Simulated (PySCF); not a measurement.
Al(Et)(OH)(OMe) (C₃H₉AlO₂), SMILES [O]([Al]([CH2]C)[OH])C. Atoms are numbered in the order given.

```xyz
15

Al    -0.0677     0.0811     0.0626
C      1.8099    -0.3183    -0.2654
C      2.8277     0.6226     0.3976
H      1.9560    -0.3375    -1.3617
H      1.9841    -1.3635     0.0520
H      2.7229     0.6278     1.4946
H      2.6954     1.6648     0.0649
H      3.8680     0.3343     0.1683
O     -0.4672     1.4144     1.0510
H     -1.3415     1.7264     1.2969
O     -1.2613    -0.9049    -0.6411
C     -2.6434    -1.0508    -0.7235
H     -2.9594    -2.0395    -0.3413
H     -3.1965    -0.2827    -0.1457
H     -2.9857    -0.9814    -1.7731
```

Geometry: B3LYP-D3(BJ)/def2-SVP. The values are those of a single conformer.

Two levels are set side by side: PBE/pcSseg-1 (PySCF) and HF/pcSseg-1 (PySCF). GIAO shifts against H2O (¹⁷O), TMS (¹H), TMS (¹³C) at the same level; non-relativistic, no solvent, atoms listed together averaged. Differences are taken from unrounded values.

```json
[
 {"quantity": "δ(¹³C) of C2 (ppm)", "HF": "-5.0", "PBE": "-1.3", "PBE minus HF": "3.7"},
 {"quantity": "δ(¹³C) of C3 (ppm)", "HF": "12.3", "PBE": "13.5", "PBE minus HF": "1.2"},
 {"quantity": "δ(¹H) of H4, H5 (ppm)", "HF": "0.25", "PBE": "0.56", "PBE minus HF": "0.31"},
 {"quantity": "δ(¹⁷O) of O9 (ppm)", "HF": "9.8", "PBE": "38.2", "PBE minus HF": "28.4"},
 {"quantity": "δ(¹H) of H10 (ppm)", "HF": "2.12", "PBE": "2.13", "PBE minus HF": "0.01"},
 {"quantity": "δ(¹⁷O) of O11 (ppm)", "HF": "-9.9", "PBE": "39.9", "PBE minus HF": "49.8"},
 {"quantity": "δ(¹³C) of C12 (ppm)", "HF": "50.7", "PBE": "58.0", "PBE minus HF": "7.4"}
]
```

Rough cost on one machine, each run with all the roots and properties that it gave: HF against PBE within a factor of 2.
